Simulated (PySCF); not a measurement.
Input for PySCF:
```python
from pyscf import gto, scf, cc

mol = gto.Mole()
mol.atom = '''
    C    -0.00416143    0.00641022    0.41862519
    C    -0.00209261   -0.80382943   -0.82333579
    C     0.01842575    0.69136568   -0.93155815
    C    -0.01651474    0.03981632    1.67974132
    H    -0.91334012   -1.32667342   -1.07822748
    H     0.90024908   -1.35023006   -1.05983839
    H     0.93730161    1.18394500   -1.21299360
    H    -0.88145279    1.20756873   -1.23143505
    H    -0.01669960    0.68281303    2.52165902
'''
mol.basis = '3-21g'
mol.spin = 1
mol.verbose = 4
mol.build()

mf = scf.UHF(mol)
mf.kernel()

mycc = cc.CCSD(mf, frozen=5)
mycc.kernel()
et = mycc.ccsd_t()
print('E(CCSD(T)) = %.10f' % (mycc.e_tot + et))
```

Task: What does this run give for the number of basis functions, SCF-reference <S^2>, MP2 correlation energy, SCF-reference dipole moment, SCF-reference HOMO energy?

Result: 
* **number of basis functions**: 46
* **SCF-reference <S^2>**: 0.936
* **MP2 correlation energy**: -0.2824 Eh
* **SCF-reference dipole moment**: 0.77 D
* **SCF-reference HOMO energy**: -9.00 eV

These values belong to the state on which the SCF converged, which isn't shown to be the lowest.
